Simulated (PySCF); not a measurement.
A mixed set of molecules.

All values: PBE0/def2-SVPD (PySCF) at GFN2-xTB geometries, gas phase, one conformer each. Core orbitals are frozen in the response; Δα² is half the sum of the squared differences of the principal polarisabilities.

(1) Rank by polarisability anisotropy Δα, highest first.
A. `[SiH3]C([SiH3])[SiH3]`
B. `[O:1]=[C:2]1[CH2:3][CH2:4][C:5](=[O:6])[CH2:7]1` with O1–C2–C3–C4 168°, C2–C3–C4–C5 16°, C3–C4–C5–O6 168°, C4–C5–C7–C2 5°
C. `[SiH3]C(=C=S)N([SiH3])[SiH3]`
D. `[CH3:1][CH2:2][O:3][C:4](=[O:5])[CH:6]=[C:7]([F:8])[F:9]` with C1–C2–O3–C4 -81°, C2–O3–C4–O5 -1°, O3–C4–C6–C7 -3°
E. `[O:1]=[C:2]([OH:3])[C:4]1=[CH:5][CH2:6][CH2:7]1` with O1–C2–O3–H 0°, O1–C2–C4–C5 0°
F. chlorofluoromethane (`FCCl`)

(2) Rank by mean static polarisability, highest first.
A. `FCCl` (CH2ClF)
B. `C[C@H]1C=CC(=O)O1` (C5H6O2)
C. `[SiH3]C(=C=S)N([SiH3])[SiH3]` (C2H9NSSi3)
D. `O=C1CCC(=O)C1` (C5H6O2)
E. `[SiH3]C([SiH3])[SiH3]` (CH10Si3)
F. `O=C(O)C1=CCC1` (C5H6O2)

(3) Rank by HOMO energy, lowest first.
A. `O=C1CCC(=O)C1` (C5H6O2)
B. `CCOC(=O)C=C(F)F` (C5H6F2O2)
C. `[SiH3]C(=C=S)N([SiH3])[SiH3]` (C2H9NSSi3)
D. `C[C@H]1C=CC(=O)O1` (C5H6O2)
E. `FCCl` (CH2ClF)
F. `O=C(O)C1=CCC1` (C5H6O2)

## Answers

(1) C (10.33 Å³), E (5.15 Å³), D (4.74 Å³), B (3.51 Å³), A (3.10 Å³), F (1.41 Å³).

(2) C (20.17 Å³), E (14.02 Å³), F (9.69 Å³), B (9.37 Å³), D (8.95 Å³), A (4.43 Å³).

(3) E (-8.98 eV), B (-8.32 eV), D (-8.04 eV), F (-7.75 eV), A (-7.34 eV), C (-5.82 eV).

All values together:

```json
{"SMILES": "O=C1CCC(=O)C1", "formula": "C5H6O2", "μ (D)": "1.88", "HOMO (eV)": "-7.34", "LUMO (eV)": "-1.49", "α (Å³)": "8.95", "Δα (Å³)": "3.51", "electrons": "52", "α per electron (Å³)": "0.172"}
{"SMILES": "O=C(O)C1=CCC1", "formula": "C5H6O2", "μ (D)": "2.25", "HOMO (eV)": "-7.75", "LUMO (eV)": "-1.48", "α (Å³)": "9.69", "Δα (Å³)": "5.15", "electrons": "52", "α per electron (Å³)": "0.186"}
{"SMILES": "C[C@H]1C=CC(=O)O1", "formula": "C5H6O2", "μ (D)": "5.25", "HOMO (eV)": "-8.04", "LUMO (eV)": "-1.42", "α (Å³)": "9.37", "Δα (Å³)": "4.84", "electrons": "52", "α per electron (Å³)": "0.180"}
{"SMILES": "[SiH3]C([SiH3])[SiH3]", "formula": "CH10Si3", "μ (D)": "0.55", "HOMO (eV)": "-8.70", "LUMO (eV)": "-0.05", "α (Å³)": "14.02", "Δα (Å³)": "3.10", "electrons": "58", "α per electron (Å³)": "0.242"}
{"SMILES": "FCCl", "formula": "CH2ClF", "μ (D)": "1.85", "HOMO (eV)": "-8.98", "LUMO (eV)": "0.22", "α (Å³)": "4.43", "Δα (Å³)": "1.41", "electrons": "34", "α per electron (Å³)": "0.130"}
{"SMILES": "CCOC(=O)C=C(F)F", "formula": "C5H6F2O2", "μ (D)": "1.40", "HOMO (eV)": "-8.32", "LUMO (eV)": "-1.27", "α (Å³)": "10.45", "Δα (Å³)": "4.74", "electrons": "70", "α per electron (Å³)": "0.149"}
{"SMILES": "[SiH3]C(=C=S)N([SiH3])[SiH3]", "formula": "C2H9NSSi3", "μ (D)": "1.76", "HOMO (eV)": "-5.82", "LUMO (eV)": "-2.54", "α (Å³)": "20.17", "Δα (Å³)": "10.33", "electrons": "86", "α per electron (Å³)": "0.234"}
```

Conformers: `[O:1]=[C:2]1[CH2:3][CH2:4][C:5](=[O:6])[CH2:7]1` with O1–C2–C3–C4 168°, C2–C3–C4–C5 16°, C3–C4–C5–O6 168°, C4–C5–C7–C2 5°; `[O:1]=[C:2]([OH:3])[C:4]1=[CH:5][CH2:6][CH2:7]1` with O1–C2–O3–H 0°, O1–C2–C4–C5 0°; `[CH3:1][CH2:2][O:3][C:4](=[O:5])[CH:6]=[C:7]([F:8])[F:9]` with C1–C2–O3–C4 -81°, C2–O3–C4–O5 -1°, O3–C4–C6–C7 -3°.

Q: How closely does the mean polarisability follow the number of electrons in this set?

A: The correlation coefficient is 0.90; α per electron runs from 0.130 to 0.242 Å³.

Run times: 7 timed runs behind this (TDDFT PBE0/def2-SVPD; inputs of 5 to 16 atoms) needed 10 to 60 s of wall time each (median 24 s), on one thread of Arm Neoverse V2 or Intel Xeon Platinum 8375C (where recorded). Some hosts were shared with other jobs, which can slow a run.
